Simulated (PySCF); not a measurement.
Intended: C$_{2}$H$_{8}$AlF$_{2}$N, singlet, at a GFN2-xTB geometry (such geometries of metal compounds can be far from the true shape), WB97X/6-31G (PySCF).

The PySCF input:
```python
from pyscf import gto, scf, dft

mol = gto.M(
    atom='''
Al    0.94755760    0.50245108    0.16916649
H     2.23339803   -0.27800800    0.02050953
F     0.61218008    1.08413451    1.68768383
F     0.44516543    1.34863464   -1.16751031
C    -0.32628274   -1.79129795   -1.07479814
N    -0.49457877   -0.97312714    0.11822183
C    -1.83176683   -0.39484297    0.20905050
H    -1.04070912   -2.61888376   -1.11046463
H    -0.46281030   -1.15864994   -1.95056294
H     0.68861541   -2.18426187   -1.09762973
H    -0.34784778   -1.56335337    0.93563112
H    -2.61028797   -1.16324818    0.22095338
H    -1.98608529    0.26132120   -0.64717681
H    -1.89828233    0.20703285    1.11494722
''',
    basis='6-31g',
    verbose=4,
)

mf = dft.RKS(mol)
mf.xc = 'wb97x'
mf.omega = 0
mf.kernel()
```

It wrote (shortened):

```
PySCF version 2.14.0

[INPUT] verbose = 4
[INPUT] num. atoms = 14
[INPUT] num. electrons = 58
[INPUT] charge = 0
[INPUT] spin (= nelec alpha-beta = 2S) = 0
[INPUT] symmetry False subgroup None
[INPUT] Mole.unit = angstrom
[INPUT] Symbol           X                Y                Z      unit          X                Y                Z       unit  Magmom
[INPUT]  1 Al     0.947557600000   0.502451080000   0.169166490000 AA    1.790624351250   0.949494932192   0.319678335554 Bohr   0.0
[INPUT]  2 H      2.233398030000  -0.278008000000   0.020509530000 AA    4.220510603843  -0.525358980438   0.038757394644 Bohr   0.0
[INPUT]  3 F      0.612180080000   1.084134510000   1.687683830000 AA    1.156852690114   2.048717306090   3.189260223557 Bohr   0.0
[INPUT]  4 F      0.445165430000   1.348634640000  -1.167510310000 AA    0.841240742824   2.548550111701  -2.206274733506 Bohr   0.0
[INPUT]  5 C     -0.326282740000  -1.791297950000  -1.074798140000 AA   -0.616585017773  -3.385062532995  -2.031074123792 Bohr   0.0
[INPUT]  6 N     -0.494578770000  -0.973127140000   0.118221830000 AA   -0.934618422324  -1.838943778981   0.223406880645 Bohr   0.0
[INPUT]  7 C     -1.831766830000  -0.394842970000   0.209050500000 AA   -3.461537632763  -0.746145075510   0.395048191203 Bohr   0.0
[INPUT]  8 H     -1.040709120000  -2.618883760000  -1.110464630000 AA   -1.966655212137  -4.948973058471  -2.098474021716 Bohr   0.0
[INPUT]  9 H     -0.462810300000  -1.158649940000  -1.950562940000 AA   -0.874584714628  -2.189531060844  -3.686029745326 Bohr   0.0
[INPUT] 10 H      0.688615410000  -2.184261870000  -1.097629730000 AA    1.301294530055  -4.127656718630  -2.074219575880 Bohr   0.0
[INPUT] 11 H     -0.347847780000  -1.563353370000   0.935631120000 AA   -0.657337037238  -2.954309705216   1.768086570420 Bohr   0.0
[INPUT] 12 H     -2.610287970000  -1.163248180000   0.220953380000 AA   -4.932729369547  -2.198220475099   0.417541374497 Bohr   0.0
[INPUT] 13 H     -1.986085290000   0.261321200000  -0.647176810000 AA   -3.753157258127   0.493825498543  -1.222986925070 Bohr   0.0
[INPUT] 14 H     -1.898282330000   0.207032850000   1.114947220000 AA   -3.587233710801   0.391235385288   2.106944889145 Bohr   0.0

nuclear repulsion = 329.117669844368
number of shells = 48
number of NR pGTOs = 188
number of NR cGTOs = 74
basis = 6-31g
ecp = {}

******** <class 'pyscf.dft.rks.RKS'> ********
method = RKS
initial guess = minao
damping factor = 0
level_shift factor = 0
DIIS = <class 'pyscf.scf.diis.CDIIS'>
diis_start_cycle = 1
diis_space = 8
diis_damp = 0
SCF conv_tol = 1e-09
SCF conv_tol_grad = None
SCF max_cycles = 50
direct_scf = True
direct_scf_tol = 1e-13
XC library pyscf.dft.libxc version 7.1.2
    S. Lehtola, C. Steigemann, M. J. T. Oliveira, and M. A. L. Marques,  SoftwareX 7, 1–5 (2018)
XC functionals = wb97x
    J.-D. Chai and M. Head-Gordon,  J. Chem. Phys. 128, 084106 (2008)
radial grids:
    Treutler-Ahlrichs [JCP 102, 346 (1995); DOI:10.1063/1.469408] (M4) radial grids

becke partition: Becke, JCP 88, 2547 (1988); DOI:10.1063/1.454033
pruning grids: <function nwchem_prune>
grids dens level: 3
symmetrized grids: False
atomic radii adjust function: <function treutler_atomic_radii_adjust>
small_rho_cutoff = 0
Set gradient conv threshold to 3.16228e-05
Initial guess from minao.
tot grids = 168312
init E= -619.219436004149
  HOMO = -0.639857080074627  LUMO = -0.183328523936055  gap/eV = 12.42277
cycle= 1 E= -619.786143076338  delta_E= -0.567  |g|= 1.23  |ddm|=  3.3
  HOMO = -0.65363682512621  LUMO = 0.0809330601117408  gap/eV = 19.98866
cycle= 2 E= -620.072281484651  delta_E= -0.286  |g|= 0.428  |ddm|= 1.16
  HOMO = -0.676877292085706  LUMO = 0.0783739409518751  gap/eV = 20.55143
cycle= 3 E= -620.104778905499  delta_E= -0.0325  |g|= 0.0566  |ddm|= 0.29
  HOMO = -0.673751566462711  LUMO = 0.0872148748170223  gap/eV = 20.70695
cycle= 4 E= -620.106277928005  delta_E= -0.0015  |g|= 0.00639  |ddm|= 0.103
  HOMO = -0.673826337418303  LUMO = 0.0872376374614481  gap/eV = 20.70961
cycle= 5 E= -620.106300041527  delta_E= -2.21e-05  |g|= 0.00189  |ddm|= 0.0126
  HOMO = -0.673715513332855  LUMO = 0.0873985336371192  gap/eV = 20.71097
cycle= 6 E= -620.10630161527  delta_E= -1.57e-06  |g|= 0.000606  |ddm|= 0.00285
  HOMO = -0.673748138472355  LUMO = 0.0873707229801166  gap/eV = 20.71110
cycle= 7 E= -620.106301814174  delta_E= -1.99e-07  |g|= 0.000121  |ddm|= 0.00111
  HOMO = -0.673744633360061  LUMO = 0.0873857564491169  gap/eV = 20.71141
cycle= 8 E= -620.106301822458  delta_E= -8.28e-09  |g|= 2.44e-05  |ddm|= 0.000225
  HOMO = -0.673744841155084  LUMO = 0.0873841802388022  gap/eV = 20.71138
cycle= 9 E= -620.106301822819  delta_E= -3.61e-10  |g|= 5.93e-06  |ddm|= 5.09e-05
  HOMO = -0.67374445441772  LUMO = 0.0873849776266935  gap/eV = 20.71139
Extra cycle  E= -620.106301822837  delta_E= -1.73e-11  |g|= 2.48e-06  |ddm|= 9.24e-06
converged SCF energy = -620.106301822837
```

Q: Diagnose this run.

A: mf.omega = 0 was set on a range-separated functional. The run ends without an error, but with the wrong result: -620.10630 Eh against -577.86932 Eh for the correct input (-42.24 Eh). Mend: drop the line.
```diff
 mf.xc = 'wb97x'
-mf.omega = 0
 mf.kernel()
```
